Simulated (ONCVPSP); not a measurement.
**Pseudopotential generation for W (Z = 74): ONCV, PW91, scalar-relativistic.**

ONCVPSP 4.0.1 input, shortened (lines: element, Z, core and valence counts, functional; n l f; lmax; l rc ep ncon nbas qcut; lloc lpopt rc5 dvloc0; l nproj debl; icmod fcfact rcfact), PW91, scalar-relativistic:

```
  W 74.00   10    4  -109134      upf
    1    0    2.00
    2    0    2.00
    2    1    6.00
    3    0    2.00
    3    1    6.00
    3    2   10.00
    4    0    2.00
    4    1    6.00
    4    2   10.00
    4    3   14.00
    5    0    2.00
    5    1    6.00
    5    2    4.00
    6    0    1.00
    2
    0    1.45    0.00    4    8    9.60
    1    1.25    0.00    4    7    5.80
    2    2.65    0.00    3    7    7.00
    4    5    1.20    1.00
    0    2    2.00
    1    2    3.60
    2    2    3.80
    1    0.25    0.00
```

All-electron outer shells of the reference configuration (PW91, scalar-relativistic, ld1.x):

```json
{"shell": "5s", "level (eV)": "-86.65", "outermost node (bohr)": "0.53", "outermost maximum (bohr)": "0.96"}
{"shell": "5p", "level (eV)": "-50.79", "outermost node (bohr)": "0.57", "outermost maximum (bohr)": "1.09"}
{"shell": "4f", "level (eV)": "-40.77", "outermost node (bohr)": "–", "outermost maximum (bohr)": "0.43"}
{"shell": "6s", "level (eV)": "-12.25", "outermost node (bohr)": "1.28", "outermost maximum (bohr)": "2.58"}
{"shell": "5d", "level (eV)": "-11.80", "outermost node (bohr)": "0.63", "outermost maximum (bohr)": "1.49"}
```

Task: Does this generation succeed?

Result: No. ONCVPSP 4.0.1 stopped with "ERROR pspot: first pseudo wave function has node, program will stop": the optimised pseudo-wave of the first projector has a node, so the radial equation cannot be inverted for a potential. It happened in the s channel.

Cost: the ONCVPSP run behind this lasted 0.48 s of wall time on one thread (processor not recorded).
